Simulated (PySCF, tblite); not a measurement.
Isomers of C5H7N3. Computed with GFN2-xTB (tblite): harmonic, unscaled wavenumbers at the GFN2-xTB geometry, gas phase. Errors from tens to a few hundred cm⁻¹ against measured bands are possible. One conformer each.

Electronic energies: PBE0/pcSseg-1 single points on the GFN2-xTB geometries (PySCF, gas phase).

| SMILES | electronic energy, lowest = 0 (kJ/mol) |
| --- | --- |
| C=CCn1nccn1 | 75.7 |
| C=Cc1n[nH]nc1C | 33.8 |
| c1n[nH]nc1C1CC1 | 63.2 |
| C=Cc1nnc(C)[nH]1 | 0.0 |
| Cc1cc(C)nnn1 | 84.4 |
| C=CCn1ccnn1 | 96.9 |

How do GFN2-xTB zero-point energies change the relative energies?

| SMILES | ZPE (kJ/mol) | of it from modes above 1550 cm⁻¹ | electronic (kJ/mol) | with ZPE, lowest = 0 (kJ/mol) | lowest mode (cm⁻¹) | rings |
| --- | --- | --- | --- | --- | --- | --- |
| C=Cc1nnc(C)[nH]1 | 305.9 | 150.1 | 0.0 | 0.0 | 81 | 1 |
| C=Cc1n[nH]nc1C | 307.1 | 140.7 | 33.8 | 35.0 | 83 | 1 |
| c1n[nH]nc1C1CC1 | 313.2 | 132.2 | 63.2 | 70.4 | 49 | 2 |
| C=CCn1nccn1 | 307.9 | 139.7 | 75.7 | 77.7 | 30 | 1 |
| Cc1cc(C)nnn1 | 302.7 | 127.2 | 84.4 | 81.1 | 21 | 1 |
| C=CCn1ccnn1 | 307.1 | 139.5 | 96.9 | 98.1 | 36 | 1 |

The zero-point energies span 10.5 kJ/mol, from `Cc1cc(C)nnn1` to `c1n[nH]nc1C1CC1`. The order is unchanged.

And how do the electronic energies of GFN2-xTB itself compare?

`C=Cc1nnc(C)[nH]1` 0.0; `C=Cc1n[nH]nc1C` 50.8; `c1n[nH]nc1C1CC1` 47.4; `C=CCn1nccn1` 61.0; `Cc1cc(C)nnn1` 61.5; `C=CCn1ccnn1` 79.4 kJ/mol, lowest = 0. Against the energies above, taken from the same isomer `C=Cc1nnc(C)[nH]1`, the largest difference is 22.9 kJ/mol.

What do entropy and thermal enthalpy add at 298.15 K and 1 bar (rigid rotor, harmonic oscillator, one conformer each)?

```json
{"SMILES": "C=Cc1nnc(C)[nH]1", "point group": "Cs", "symmetry number": "1", "S (J/(mol K))": "363.0", "H − H(0) (kJ/mol)": "22.98", "ZPE + H − H(0) − TS (kJ/mol)": "220.7"}
{"SMILES": "C=Cc1n[nH]nc1C", "point group": "Cs", "symmetry number": "1", "S (J/(mol K))": "362.3", "H − H(0) (kJ/mol)": "22.82", "ZPE + H − H(0) − TS (kJ/mol)": "221.9"}
{"SMILES": "c1n[nH]nc1C1CC1", "point group": "Cs", "symmetry number": "1", "S (J/(mol K))": "345.5", "H − H(0) (kJ/mol)": "20.06", "ZPE + H − H(0) − TS (kJ/mol)": "230.2"}
{"SMILES": "C=CCn1nccn1", "point group": "C1", "symmetry number": "1", "S (J/(mol K))": "366.3", "H − H(0) (kJ/mol)": "21.83", "ZPE + H − H(0) − TS (kJ/mol)": "220.6"}
{"SMILES": "C=CCn1ccnn1", "point group": "C1", "symmetry number": "1", "S (J/(mol K))": "365.1", "H − H(0) (kJ/mol)": "21.88", "ZPE + H − H(0) − TS (kJ/mol)": "220.1"}
```

Not tabulated: `Cc1cc(C)nnn1` (lowest mode only 21 cm⁻¹).

Wall time of the runs with 15 atoms in the input: PBE0/pcSseg-1 NMR shielding in PySCF (6 runs), 16 to 37 s each. They ran on one thread of various Arm Neoverse and Intel Xeon processors. The hosts were shared with other jobs, which can slow a run.
